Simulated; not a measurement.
Reaction (ligand exchange at the Al–C bond): `C[CH2][AlH][CH3]` + H₂Se → `C[CH2][AlH][SeH]` + CH₄

Isolated molecules relaxed with PBE0-D4/def2-TZVP; ΔE leaves out vibrations. CCSD(T)/CBS adds triple-zeta CCSD(T) − MP2 to the extrapolated MP2 energy (def2 sets, frozen cores). This one scheme is used for every species. DFT in def2-TZVPP. B3LYP here is the variant with VWN-RPA as its local correlation; programs differ in this. For Se outer-core shells are correlated without core-valence functions, which leaves a few kJ/mol of doubt a bond. Scalar relativity is left out up to krypton. Each species was taken in one conformer, which may not be the lowest.

| level | ΔE (kJ/mol) | difference from CCSD(T)/CBS |
| --- | --- | --- |
| PBE-D4 | -139.9 | 3.4 |
| BLYP-D4 | -137.4 | 5.9 |
| PBE0-D4 | -142.3 | 1.0 |
| B3LYP-D4 | -139.9 | 3.4 |
| r2SCAN0-D4 | -144.8 | -1.5 |
| CAM-B3LYP-D4 | -136.4 | 6.9 |
| ωB97X-V | -137.4 | 5.9 |
| revPBE | -137.1 | 6.2 |
| r2SCANh | -143.5 | -0.2 |
| r2SCAN0 | -144.3 | -1.0 |
| RPA@PBE/def2-TZVPP | -135.3 | 8.0 |
| CCSD/def2-TZVPP | -139.7 | 3.6 |
| MP2/def2-QZVPP | -147.2 | -3.9 |
| SCS-MP2/def2-QZVPP | -143.8 | -0.5 |
| HF/CBS(def2) | -142.7 | 0.6 |
| MP2/CBS(def2) | -148.8 | -5.5 |
| CCSD(T)/CBS | -143.3 | 0 |

Largest T1 diagnostic among the species: 0.009.

The D4 term adds −3.0 kJ/mol with B3LYP and −1.7 kJ/mol with PBE0; it sums over pairs of atoms, weighted by their polarisabilities, and B3LYP, whose exchange is more repulsive, gets the larger term. From BLYP to BHLYP (50 % exact exchange), in def2-TZVPP and without D4, ΔE moves by −6.2 kJ/mol. Leaving LDA and LC-ωPBE aside and taking each functional with its dispersion term where it has one, the values spread over 8.4 kJ/mol, from r2SCAN0-D4 to CAM-B3LYP-D4.

CCSD(T)/CBS has its own doubt, a few kJ/mol and more with outer-core shells, so smaller differences from it don't rank the levels.

Wall times of runs on species here (3 to 13 atoms): BLYP-D4/def2-TZVPP single point (4 runs), 0.25 to 1.6 s each on 2 to 4 threads; CAM-B3LYP-D4/def2-TZVPP single point (4 runs), 0.35 to 2.4 s each on 2 to 4 threads; CCSD(T)/def2-QZVPP single point (2 runs), 4.8 to 7.5 s each on 2 threads; PBE0-D4/def2-TZVP vibrational analysis (4 runs), 1.7 s to 2 min each on 2 to 4 threads. They ran on AMD EPYC 7R13 or Intel Xeon at 2.8 GHz (where recorded). Some hosts were shared, and the program was a development build.
